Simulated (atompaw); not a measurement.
## Logarithmic derivatives: Au (Z = 79), PAW (atompaw)

| Quantity | Value |
| --- | --- |
| Element | gold |
| Generator | atompaw 4.2.0.5 |
| Type | PAW |
| Functional | PBEsol |
| Relativity | scalar-relativistic |
| Frozen core | [Kr] 4d10 4f14 |
| Valence charge | 19 |
| Reference configuration | 5s2 5p6 5d10 6s1 6p0 |
| Partial waves | 5s (bound): rc 1.35 bohr; 6s (bound): rc 2.45 bohr; 5p (bound): rc 1.75 bohr; 6p (bound, empty): rc 2.45 bohr; 5d (bound): rc 2.45 bohr; 5d channel at 0.35 Ry: rc 2.45 bohr |
| Local potential | troulliermartins scheme with l = 3 at 0.5 Ry, radius 2.35 bohr |
| Core correction | smooth core density matched at 1.35 bohr |
| Augmentation charge | besselshape compensation charge, radius 2.05 bohr; PAW radius 2.45 bohr; waves and projectors: custom polynom gramschmidtortho |

The phase is arctan(r·u′/u) with u = r·R(r), unwrapped; energies in Ry, scanned from -10 to 5 Ry. A pole is an energy at which the radial function vanishes at the test radius. The pseudo phase is shifted by a multiple of π to meet the all-electron one at the reference energy, and phase errors are pseudo minus all-electron; the curves can meet again beyond the range given. Levels narrower than the energy grid can be missing from the lists of poles. n/a: not evaluated, since a narrow level or a reset projector energy made the automatic matching unsafe.

Task: For each channel, where are the poles, and over which energies does the pseudopotential scatter like the atom?

Result:

```json
{"channel": "s", "radius (bohr)": "2.46", "reference energy (Ry)": "-0.43", "poles, all-electron": "2.05", "poles, pseudo": "1.93", "unbroken range about the reference energy with phases within 0.05 rad": "n/a", "phase error 1 Ry above the reference energy (rad)": "n/a"}
{"channel": "p", "radius (bohr)": "2.46", "reference energy (Ry)": "-0.05", "poles, all-electron": "-4.34, 3.97", "poles, pseudo": "-4.34, 4.10", "unbroken range about the reference energy with phases within 0.05 rad": "the whole range", "phase error 1 Ry above the reference energy (rad)": "+0.005"}
{"channel": "d", "radius (bohr)": "2.46", "reference energy (Ry)": "-0.51", "poles, all-electron": "-0.06", "poles, pseudo": "-0.06", "unbroken range about the reference energy with phases within 0.05 rad": "below 2.8", "phase error 1 Ry above the reference energy (rad)": "+0.000"}
```

Phases in the s channel:

| E (Ry) | all-electron | pseudo |
| --- | --- | --- |
| -10.00 | 1.434 | 1.434 |
| -9.76 | 1.432 | 1.432 |
| -9.52 | 1.429 | 1.429 |
| -9.28 | 1.427 | 1.427 |
| -9.04 | 1.425 | 1.424 |
| -8.80 | 1.422 | 1.421 |
| -8.56 | 1.418 | 1.418 |
| -8.32 | 1.412 | 1.412 |
| -8.08 | 1.391 | 1.391 |
| -7.84 | -1.708 | -1.708 |
| -7.60 | -1.723 | -1.723 |
| -7.36 | -1.728 | -1.729 |
| -7.12 | -1.733 | -1.733 |
| -6.88 | -1.737 | -1.737 |
| -6.64 | -1.741 | -1.742 |
| -6.40 | -1.745 | -1.746 |
| -6.16 | -1.750 | -1.750 |
| -5.92 | -1.754 | -1.755 |
| -5.68 | -1.759 | -1.760 |
| -5.44 | -1.765 | -1.765 |
| -5.20 | -1.771 | -1.771 |
| -4.96 | -1.777 | -1.778 |
| -4.72 | -1.784 | -1.784 |
| -4.48 | -1.791 | -1.792 |
| -4.24 | -1.800 | -1.801 |
| -4.00 | -1.809 | -1.810 |
| -3.76 | -1.820 | -1.821 |
| -3.52 | -1.832 | -1.833 |
| -3.28 | -1.846 | -1.847 |
| -3.04 | -1.862 | -1.864 |
| -2.80 | -1.882 | -1.883 |
| -2.56 | -1.905 | -1.906 |
| -2.32 | -1.934 | -1.935 |
| -2.08 | -1.970 | -1.972 |
| -1.84 | -2.017 | -2.019 |
| -1.60 | -2.082 | -2.084 |
| -1.36 | -2.174 | -2.176 |
| -1.12 | -2.316 | -2.318 |
| -0.88 | -2.546 | -2.548 |
| -0.64 | -2.926 | -2.926 |
| -0.40 | -3.438 | -3.438 |
| -0.16 | -3.884 | -3.885 |
| 0.08 | -4.167 | -4.169 |
| 0.32 | -4.338 | -4.341 |
| 0.56 | -4.447 | -4.452 |
| 0.80 | -4.523 | -4.528 |
| 1.04 | -4.578 | -4.584 |
| 1.28 | -4.620 | -4.628 |
| 1.52 | -4.654 | -4.663 |
| 1.76 | -4.683 | -4.694 |
| 2.00 | -4.707 | -4.720 |
| 2.24 | -4.729 | -4.745 |
| 2.48 | -4.749 | -4.768 |
| 2.72 | -4.768 | -4.791 |
| 2.96 | -4.786 | -4.814 |
| 3.20 | -4.803 | -4.839 |
| 3.44 | -4.822 | -4.866 |
| 3.68 | -4.840 | -4.898 |
| 3.92 | -4.860 | -4.937 |
| 4.16 | -4.881 | -4.987 |
| 4.40 | -4.906 | -5.057 |
| 4.64 | -4.933 | -5.163 |
| 4.88 | -4.966 | -5.345 |

The atompaw run behind this took 6.4 s (wall time) on one thread (processor not recorded).
